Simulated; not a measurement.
Ag(IH)I (C₃H₄AgIN₂), 11 atoms. Hardware: 4 threads of Intel Xeon 6975P-C on a shared host.

In the def2 sets Ag, I take a core potential; there is no spin–orbit coupling. Correlated methods freeze 9 core orbitals; core or outer-core shells of Ag, I are correlated, in sets that lack core-valence functions.

Task: How many basis functions does each of these runs have, and roughly what does it cost? RPA@PBE/def2-TZVP, charge 0 singlet, energy, from earlier orbitals; PBE0-D4/def2-SVP, charge 0 singlet, energy, from earlier orbitals; r2SCANh-D4/def2-TZVP, charge 0 singlet, energy, from earlier orbitals; PBE-D4/def2-SVP, charge 0 singlet, energy, from earlier orbitals; r2SCAN0-D4/def2-TZVP, charge 0 singlet, energy, from earlier orbitals; HSE06-D4/def2-TZVP, charge 0 singlet, energy, from earlier orbitals; r2SCAN-D4/def2-TZVP, charge 0 singlet, energy, from earlier orbitals; MP2/def2-TZVP, charge 0 singlet, energy, from earlier orbitals; HF/STO-3G, charge 0 singlet, energy; PBE-D4/def2-TZVP, charge 0 singlet, energy and forces, from earlier orbitals; PBE-D4/def2-SVP, charge 0 singlet, relaxation, 5 steps; PBE0-D4/def2-TZVP, charge 0 singlet, energy, from earlier orbitals.

Result: Other jobs shared the machine, so times can vary by a factor of up to 3. A dash marks memory too small to be measured apart from the calling script's.

```tsv
run	functions	fitting or Cholesky vectors	wall time	peak host memory (GiB)
HF/STO-3G, charge 0 singlet, energy	83	1033	0.6 s	–
PBE-D4/def2-SVP, charge 0 singlet, energy, from earlier orbitals	147	1648	1 s	–
PBE0-D4/def2-SVP, charge 0 singlet, energy, from earlier orbitals	147	1596	1.6 s	–
PBE-D4/def2-TZVP, charge 0 singlet, energy and forces, from earlier orbitals	269	1746	2.1 s	–
HSE06-D4/def2-TZVP, charge 0 singlet, energy, from earlier orbitals	269	1830	3.3 s	1
r2SCAN-D4/def2-TZVP, charge 0 singlet, energy, from earlier orbitals	269	1746	3.4 s	–
PBE0-D4/def2-TZVP, charge 0 singlet, energy, from earlier orbitals	269	1830	3.6 s	0.97
MP2/def2-TZVP, charge 0 singlet, energy, from earlier orbitals	269	2072	3.8 s	0.88
r2SCAN0-D4/def2-TZVP, charge 0 singlet, energy, from earlier orbitals	269	1830	4.2 s	1
r2SCANh-D4/def2-TZVP, charge 0 singlet, energy, from earlier orbitals	269	1746	4.4 s	0.98
PBE-D4/def2-SVP, charge 0 singlet, relaxation, 5 steps	147	1648	4.6 s	–
RPA@PBE/def2-TZVP, charge 0 singlet, energy, from earlier orbitals	269	2072	7 s	0.97
```
